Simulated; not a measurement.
The same ligand exchange along the group F, Cl, Br.

Gas-phase electronic energies from the program, PBE0-D4/def2-TZVP geometries. CCSD(T)/CBS adds triple-zeta CCSD(T) − MP2 to the extrapolated MP2 energy (def2 sets, frozen cores). This one scheme is used for every species. DFT in def2-TZVPP. def2 core potentials past Kr. For Br, Sn outer-core shells are correlated without core-valence functions, which leaves a few kJ/mol of doubt a bond. Scalar relativity is left out up to krypton. One conformer a species, not always the lowest.

```json
{"reaction": "`C[O][Sn][F]` + NH₃ → `C[O][Sn][NH2]` + H–F", "CCSD(T)/CBS(def2) (eV)": "?"}
{"reaction": "`C[O][Sn][Cl]` + NH₃ → `C[O][Sn][NH2]` + HCl", "CCSD(T)/CBS(def2) (eV)": "1.09"}
{"reaction": "`C[O][Sn][Br]` + NH₃ → `C[O][Sn][NH2]` + HBr", "CCSD(T)/CBS(def2) (eV)": "1.25"}
```

(1) Fill in the missing values. (Best estimate.)

Largest T1 diagnostic: 0.017, for `C[O][Sn][F]`.

## Answers

(1) The calculation gave: `C[O][Sn][F]` + NH₃ → `C[O][Sn][NH2]` + H–F: +0.77 eV.

Wall-clock times of runs on species here: PBE0-D4/def2-TZVP vibrational analysis (8 runs), 1.2 s to 2.9 min each. They ran on 2 to 4 threads of various AMD EPYC and Intel Xeon processors (where recorded). Some shared hosts; development build.
